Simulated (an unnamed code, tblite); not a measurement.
Removing and adding an electron: TiIMe3 (C3H9ITi). Total charge 0; singlet. Geometry: PBE-D4/def2-SVP. The unnamed code, gas phase; energy differences of separate SCF runs; the oxidised species was run as a doublet alone; the reduced species was run as a doublet alone.

Cartesian coordinates in Å:
```
Ti -0.061 0.276 0.474
I -0.346 1.573 2.703
C -1.818 -0.608 -0.113
H -2.188 -1.290 0.683
H -1.625 -1.190 -1.041
H -2.584 0.172 -0.316
C 1.346 -1.209 0.642
H 2.331 -0.772 0.915
H 1.428 -1.727 -0.340
H 1.037 -1.939 1.422
C 0.538 1.515 -1.048
H 1.534 1.950 -0.814
H -0.199 2.335 -1.187
H 0.606 0.913 -1.981
```

In the def2 sets I takes a core potential; there is no spin–orbit coupling. The xTB rows come from tblite. Correlated methods freeze 12 core orbitals; core or outer-core shells of Ti, I are correlated, in sets that lack core-valence functions. The rows differ in basis, and correlated rows in double-zeta sets carry the largest basis error. HOMO above LUMO, or a gap near zero within one spin, warns that the state may not be the lowest or that an electron is smeared out.

| level | −HOMO (eV) | vertical IE (eV) | −LUMO (eV) | vertical EA (eV) | HOMO–LUMO gap (eV) | IE − EA (eV) | remarks |
| --- | --- | --- | --- | --- | --- | --- | --- |
| GFN1-xTB | 11.03 | 13.66 | 9.28 | 6.52 | 1.75 | 7.14 | – |
| GFN2-xTB | 10.16 | 12.80 | 8.27 | 5.46 | 1.89 | 7.35 | – |
| PBE-D4/def2-TZVPD | 6.52 | – | 3.33 | 0.75 | 3.18 | – | HOMO above zero (-1 doublet), gap within one spin near zero (-1 doublet) |
| PBE0-D4/def2-TZVP | 7.62 | 9.44 | 2.16 | – | 5.46 | – | – |
| PBE0-D4/def2-TZVPD | 7.63 | – | 2.17 | 1.13 | 5.46 | – | HOMO above zero (-1 doublet) |
| CCSD/def2-SVP | – | 9.37 | – | – | – | – | spin-contaminated (⟨S²⟩ 1.13) (+1 doublet), test for broken spin undecided (singlet) |
| CCSD(T)/def2-SVP | – | 9.45 | – | – | – | – | spin-contaminated (⟨S²⟩ 1.13) (+1 doublet), test for broken spin undecided (singlet) |

Relaxing the oxidised species (PBE-D4/def2-SVP) changes its energy by -0.37 eV at PBE0-D4/def2-TZVP, so the adiabatic ionisation energy to this nearest minimum is 9.07 eV.  Relaxing the reduced species (PBE-D4/def2-SVPD) changes its energy by -0.31 eV at PBE-D4/def2-TZVPD, so the adiabatic electron affinity to this nearest minimum is 1.06 eV. At PBE0-D4/def2-TZVPD it is 1.44 eV. The highest occupied level of the relaxed charge -1 doublet lies above zero (up to 1.36 eV). By energy differences its removal costs 1.06 eV (each at its own geometry, to the charge 0 singlet, at PBE-D4/def2-TZVPD); the vertical value is larger still, so the positive level points to self-interaction error.  Run but left out: HF/def2-SVP, MP2/def2-SVP (charge +1 doublet: ⟨S²⟩ 1.13, where a pure state has 0.75); PBE-D4/def2-TZVP (charge +1 doublet: an occupied level 0.00 eV above an empty one).   A HOMO above zero means that the electron is unbound at that level or that self-interaction error raises the level; the energy of removing that electron tells which. Raw xTB energy differences between charge states are shifted by several eV; the methods need an empirical correction for them.

Wall-clock times with 14 atoms in the input: PBE-D4/def2-TZVPD single point in the unnamed code (3 runs), 7.5 to 30 s each on 4 threads; PBE0-D4/def2-TZVP single point in the unnamed code (3 runs), 9 to 73 s each on 4 threads; PBE0-D4/def2-TZVPD single point in the unnamed code (2 runs), 13 s to 2.4 min each on 4 threads; CCSD(T)/def2-SVP single point in the unnamed code (2 runs), 67 s to 5.3 min each on 4 threads. They ran on Intel Xeon at 2.5 GHz. The hosts were shared, and the unnamed code was a development build.
